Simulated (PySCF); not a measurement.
Two species compared at the same levels of theory.

First species: C₆H₁₀N₂Si.
Geometry (GFN2-xTB, Å), atoms numbered from 1 in this order:
```xyz
19
C6H10N2Si angstrom
C     -3.321    0.084   -0.993
C     -2.688    0.706   -0.006
C     -1.254    0.603    0.255
N     -0.650    1.188    1.205
C     -0.342   -0.212   -0.585
Si     1.340    0.083    0.269
C      2.604   -0.949   -0.774
C      3.908   -0.803   -0.221
N      4.946   -0.668    0.244
H     -2.804   -0.557   -1.688
H     -4.382    0.193   -1.143
H     -3.239    1.343    0.677
H     -1.215    1.766    1.824
H     -0.656   -1.255   -0.582
H     -0.375    0.128   -1.619
H      1.771    1.471    0.146
H      1.371   -0.493    1.610
H      2.346   -2.009   -0.771
H      2.630   -0.610   -1.810
```

Second species: C6H6O2.
SMILES: `Cc1cc(=O)cco1`

Levels: PBE0/pcSseg-1 for dipole moment, HOMO energy, LUMO energy and HOMO–LUMO gap; GFN2-xTB for rotational constant A and rotational constant C. Geometries: GFN2-xTB. Each species is one conformer at its optimised geometry, gas phase, non-relativistic unless stated; the electronic structure was computed with PySCF and density fitting.

The conformers computed, where there is a choice (atom-mapped SMILES and torsion angles):
- `[H]/[N:4]=[C:3](\[CH:2]=[CH2:1])[CH2:5][SiH2:6][CH2:7][C:8]#[N:9]`: C1–C2–C3–N4 -179°, C2–C3–C5–Si6 180°, C3–C5–Si6–C7 180°, C5–Si6–C7–C8 180°

```
             property   column X   column Y
        dipole moment     4.50 D     8.09 D
          HOMO energy   -7.01 eV   -7.91 eV
          LUMO energy   -1.02 eV   -1.88 eV
        HOMO–LUMO gap    5.99 eV    6.03 eV
rotational constant A  3.974 GHz  4.926 GHz
rotational constant C  1.275 GHz  0.485 GHz
```

Problem. Which column belongs to which species?

Solution. Column X is the second species and column Y the first. The first has 19 atoms and 74 electrons, the second 14 and 58.

Problem. How does each property change from the first species to the second?

Solution. dipole moment -3.59 D; HOMO energy +0.90 eV; LUMO energy +0.86 eV; HOMO–LUMO gap -0.04 eV; rotational constant A -0.952 GHz; rotational constant C +0.790 GHz.

On the first: The dipole equals about 27.0 × 10⁻³⁰ C·m (1 D = 3.33564 × 10⁻³⁰ C·m).

On the second: The dipole matches unit charges of opposite sign 0.94 Å apart (1 e·Å = 4.8032 D).

Cost: of two timed runs behind this (PBE0/pcSseg-1 NMR shielding; inputs of 14 to 19 atoms), the shorter took 15 s of wall time and the longer 66 s, on one thread of Arm Neoverse N1 (where recorded). Some hosts were shared with other jobs.
